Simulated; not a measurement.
Reactions of CH₈BNSi, SMILES `BCN[SiH3]`.

Isolated molecules relaxed with PBE0-D4/def2-TZVP; ΔE leaves out vibrations. CCSD(T)/CBS is the MP2 limit (def2-TZVPP, def2-QZVPP) plus CCSD(T) − MP2 in def2-TZVPP, frozen cores. This one scheme is used for every species. DFT in def2-TZVPP. For Br, Se outer-core shells are correlated without core-valence functions, which leaves a few kJ/mol of doubt a bond. Scalar relativity is left out up to krypton. One conformer a species, not always the lowest. Close contacts that the SMILES don't draw, and that count in the energies: Se···B 2.31 Å in `BC(O)=[Se]`; O···B 1.66 Å in `BC(O)O`.

```json
{"reaction": "`BCN[SiH3]` + `CN[SiH2][SiH3]` → `BN(C)[SiH2][SiH3]` + `CN[SiH3]`", "ωB97M-V (kJ/mol)": "-149", "r2SCAN-D4 (kJ/mol)": "-148", "CCSD(T)/CBS(def2) (kJ/mol)": "-152"}
{"reaction": "`BCN[SiH3]` + H₂S → `[SiH3]NCS` + BH₃", "ωB97M-V (kJ/mol)": "56", "r2SCAN-D4 (kJ/mol)": "56", "CCSD(T)/CBS(def2) (kJ/mol)": "51"}
{"reaction": "`BCN[SiH3]` + `OC=[Se]` → `BC(O)=[Se]` + `CN[SiH3]`", "ωB97M-V (kJ/mol)": "-47", "r2SCAN-D4 (kJ/mol)": "-59", "CCSD(T)/CBS(def2) (kJ/mol)": "-47"}
{"reaction": "`BCN[SiH3]` + `[OH][Al]([F])[SH]` → `BC[O][Al]([F])[SH]` + `N[SiH3]`", "ωB97M-V (kJ/mol)": "18", "r2SCAN-D4 (kJ/mol)": "17", "CCSD(T)/CBS(def2) (kJ/mol)": "21"}
{"reaction": "`BCN[SiH3]` + HBr → `BBr` + `CN[SiH3]`", "ωB97M-V (kJ/mol)": "-81", "r2SCAN-D4 (kJ/mol)": "-84", "CCSD(T)/CBS(def2) (kJ/mol)": "-88"}
{"reaction": "`BCN[SiH3]` + `C[SiH](N)Cl` → `BN[SiH](C)Cl` + `CN[SiH3]`", "ωB97M-V (kJ/mol)": "-131", "r2SCAN-D4 (kJ/mol)": "-131", "CCSD(T)/CBS(def2) (kJ/mol)": "-133"}
{"reaction": "`BCN[SiH3]` + `OCO` → `BC(O)O` + `CN[SiH3]`", "ωB97M-V (kJ/mol)": "8", "r2SCAN-D4 (kJ/mol)": "2", "CCSD(T)/CBS(def2) (kJ/mol)": "12"}
{"reaction": "`BCN[SiH3]` + `C=N` → `C=NCN[SiH3]` + BH₃", "ωB97M-V (kJ/mol)": "45", "r2SCAN-D4 (kJ/mol)": "45", "CCSD(T)/CBS(def2) (kJ/mol)": "41"}
{"reaction": "`BCN[SiH3]` + `OC(F)F` → `BCOC(F)F` + `N[SiH3]`", "ωB97M-V (kJ/mol)": "16", "r2SCAN-D4 (kJ/mol)": "15", "CCSD(T)/CBS(def2) (kJ/mol)": "17"}
{"reaction": "`BCN[SiH3]` + `OCO[SiH3]` → `BOCO[SiH3]` + `CN[SiH3]`", "ωB97M-V (kJ/mol)": "-144", "r2SCAN-D4 (kJ/mol)": "-143", "CCSD(T)/CBS(def2) (kJ/mol)": "-146"}
```

Largest T1 diagnostic: 0.019, for `BC(O)=[Se]`.

Wall-clock times of runs on species here (2 to 15 atoms): PBE0-D4/def2-TZVPP single point (24 runs), 0.25 to 5.5 s each on 2 to 4 threads; CCSD(T)/def2-QZVPP single point (7 runs), 3.1 to 49 s each on 2 to 4 threads, plus one NVIDIA H100 GPU for one of the runs; MP2/def2-QZVPP single point (17 runs), 7.5 to 40 s each on 2 to 4 threads; PBE0-D4/def2-TZVP vibrational analysis (19 runs), 2.9 s to 4.5 min each on 2 to 4 threads, plus one NVIDIA H100 GPU for one of the runs. They ran on various AMD EPYC, Arm Neoverse and Intel Xeon processors (where recorded). Some hosts and some GPUs were shared, and the program was a development build.
